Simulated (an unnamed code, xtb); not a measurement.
One start relaxed at several levels (xtb for GFN2-xTB, else the unnamed code in def2-TZVP with def2 ECPs; the unnamed code runs unrestricted): SbFCl, start shape: bent 150.

```xyz
3

Sb    -0.1316    -0.1488    -0.3791
F     -0.0713     1.6791    -1.3631
Cl     0.2029    -1.5304     1.7421
```
Charge 0, spin multiplicity 2.

Bonds are judged by distance (1.2 times the sum of covalent radii, 1.32 for bridging hydrogen, 1.5 where pieces are held stiffly; atoms across a flat four-ring of two O, N, S or halogen bridges, and doubly bridged s-block atoms, are not joined).

The multiplicity alone is fixed; the levels may sit in different spatial states.

```tsv
level	first stationary point	lowering from it (kcal/mol)	final structure	point group	Cl–Sb bonds (Å)	F–Sb bonds (Å)	lowest mode (cm⁻¹)	rough cost (core-s, shared machine)
GFN2-xTB	minimum	0.0	same bonds, bent, 92°	Cs	2.347	2.034	123	-
PBE-D3(BJ)	minimum	0.0	[?]	Cs	[?]	[?]	[?]	70
```

**Question.** Estimate the withheld PBE-D3(BJ) entries.

**Answer.** 
- PBE-D3(BJ), final structure: same bonds, bent, 98°
- PBE-D3(BJ), Cl–Sb bonds (Å): 2.355
- PBE-D3(BJ), F–Sb bonds (Å): 1.941
- PBE-D3(BJ), lowest mode (cm⁻¹): 154

Spin–orbit coupling is left out, which matters for heavy atoms.
GFN2-xTB: This xTB method has no spin polarisation; the multiplicity only sets the occupations.
PBE-D3(BJ): At the end point <S²> = 0.75.
